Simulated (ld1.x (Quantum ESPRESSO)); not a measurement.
**An all-electron radial function and its pseudo partner (U (Z = 92))**

Columns: radius, all-electron u(r) and pseudo u(r) of the 6d shell (level -2.08 eV) of uranium in the configuration [Xe] 4f14 5d10 6s2 5f3 6p6 6d1.5 7s1.5 7p0; PBE, scalar-relativistic, TM scheme, ld1.x (Quantum ESPRESSO) 7.5.

```json
{"r (bohr)": "0.163", "all-electron": "-0.0196", "pseudo": "-0.0010"}
{"r (bohr)": "0.325", "all-electron": "-0.1309", "pseudo": "-0.0077"}
{"r (bohr)": "0.488", "all-electron": "0.1143", "pseudo": "-0.0251"}
{"r (bohr)": "0.650", "all-electron": "0.2524", "pseudo": "-0.0560"}
{"r (bohr)": "0.813", "all-electron": "0.2204", "pseudo": "-0.1018"}
{"r (bohr)": "0.975", "all-electron": "0.0937", "pseudo": "-0.1603"}
{"r (bohr)": "1.138", "all-electron": "-0.0614", "pseudo": "-0.2287"}
{"r (bohr)": "1.300", "all-electron": "-0.2067", "pseudo": "-0.3010"}
{"r (bohr)": "1.463", "all-electron": "-0.3290", "pseudo": "-0.3724"}
{"r (bohr)": "1.625", "all-electron": "-0.4230", "pseudo": "-0.4369"}
{"r (bohr)": "1.788", "all-electron": "-0.4916", "pseudo": "-0.4914"}
{"r (bohr)": "1.950", "all-electron": "-0.5377", "pseudo": "-0.5328"}
{"r (bohr)": "2.113", "all-electron": "-0.5660", "pseudo": "-0.5612"}
{"r (bohr)": "2.275", "all-electron": "-0.5803", "pseudo": "-0.5771"}
{"r (bohr)": "2.438", "all-electron": "-0.5841", "pseudo": "-0.5825"}
{"r (bohr)": "2.600", "all-electron": "-0.5801", "pseudo": "-0.5795"}
{"r (bohr)": "2.763", "all-electron": "-0.5705", "pseudo": "-0.5704"}
{"r (bohr)": "2.925", "all-electron": "-0.5570", "pseudo": "-0.5570"}
{"r (bohr)": "3.088", "all-electron": "-0.5407", "pseudo": "-0.5407"}
{"r (bohr)": "3.250", "all-electron": "-0.5227", "pseudo": "-0.5227"}
{"r (bohr)": "3.413", "all-electron": "-0.5034", "pseudo": "-0.5034"}
{"r (bohr)": "3.575", "all-electron": "-0.4835", "pseudo": "-0.4835"}
{"r (bohr)": "3.738", "all-electron": "-0.4632", "pseudo": "-0.4632"}
{"r (bohr)": "3.900", "all-electron": "-0.4429", "pseudo": "-0.4429"}
{"r (bohr)": "4.063", "all-electron": "-0.4225", "pseudo": "-0.4225"}
{"r (bohr)": "4.225", "all-electron": "-0.4025", "pseudo": "-0.4025"}
```

Problem. How many radial nodes do the two functions have?

Solution. The all-electron 6d function has n − l − 1 = 3 (the table is too coarse to show those close to the nucleus); the pseudo-wave has 0, since the states of the same l below it are removed with the core.

Problem. At about which radius was the pseudo-wave matched?

Solution. 3.25 bohr. The columns agree to 0.0005 from 2.76 bohr on; several derivatives are matched, so the curves merge somewhat inside the radius.

Problem. Where does each function peak?

Solution. Outermost all-electron maximum near 2.44 bohr, pseudo maximum near 2.44 bohr (to the table’s step).

Problem. Is the pseudo-wave norm-conserving?

Solution. Yes: the TM scheme keeps the norm inside the radius equal to the all-electron one, which fixes the energy derivative of the logarithmic derivative at the level.

The run behind this took 7.7 s (wall time) on one thread (processor not recorded).
